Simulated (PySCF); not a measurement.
C2H11NSi2.
SMILES with atom numbers: `[CH3:1][SiH:2]([CH3:3])[SiH2:4][NH2:5]` (hydrogens: H6, H7, H8 on C1; H9 on Si2; H10, H11, H12 on C3; H13, H14 on Si4; H15, H16 on N5)

Theory: PySCF 2.14.0, PBE0-D3(BJ)/def2-SVP geometry optimisation, gas phase.

Problem. List the bond lengths, angles and torsions at this level.

Solution. 
```json
{"bond": "C1–Si2, Si2–C3", "length (pm)": "188.8"}
{"bond": "Si2–Si4", "length (pm)": "234.5"}
{"bond": "Si4–N5", "length (pm)": "174.7"}
{"bond": "C1–H6 and 5 like bonds", "length (pm)": "110.1"}
{"bond": "Si2–H9", "length (pm)": "150.1"}
{"bond": "Si4–H13", "length (pm)": "150.8"}
{"bond": "Si4–H14", "length (pm)": "149.8"}
{"bond": "N5–H15, N5–H16", "length (pm)": "101.5"}
```

Bonds in one row agree within 1 pm and their mean is given. A selection of angles:
```json
{"angle": "Si2–C1–H6", "degrees": "109.5"}
{"angle": "Si2–C1–H7", "degrees": "111.5"}
{"angle": "H6–C1–H7", "degrees": "108.6"}
{"angle": "H6–C1–H8", "degrees": "107.7"}
{"angle": "C1–Si2–C3", "degrees": "110.2"}
{"angle": "C1–Si2–Si4", "degrees": "108.3"}
{"angle": "C1–Si2–H9", "degrees": "110.0"}
{"angle": "C3–Si2–Si4", "degrees": "109.9"}
{"angle": "Si4–Si2–H9", "degrees": "109.6"}
{"angle": "Si2–Si4–N5", "degrees": "105.8"}
{"angle": "Si2–Si4–H13", "degrees": "111.0"}
{"angle": "N5–Si4–H13", "degrees": "115.6"}
{"angle": "N5–Si4–H14", "degrees": "106.9"}
{"angle": "H13–Si4–H14", "degrees": "106.1"}
{"angle": "Si4–N5–H15", "degrees": "118.8"}
{"angle": "Si4–N5–H16", "degrees": "117.7"}
{"angle": "H15–N5–H16", "degrees": "109.5"}
```

Torsions: C1–Si2–Si4–N5 60° (synclinal). The mirror-image conformer, all signs reversed, is as good.

Si2 (SiH silicon) is tetrahedral (angles from 108.3° to 110.2°). N5 (silicon-bound nitrogen) is pyramidal (angles 118.8°, 117.7° and 109.5°, sum 346.1°, 0.26 Å off the plane of its three neighbours). Si4 (SiH2 silicon) is distorted tetrahedral (angles from 105.8° to 115.6°).

Stationary, but not proved a minimum. One conformer, not necessarily the lowest (C1–Si2–Si4–N5 60°, Si2–Si4–N5–H -169° and 55°).

The PBE0-D3(BJ)/def2-SVP geometry optimisation behind this (16 atoms in its input) needed 44 s (wall time) on one thread of Arm Neoverse V2, with a peak memory of 0.52 GiB. The host was shared, so the time is rough.
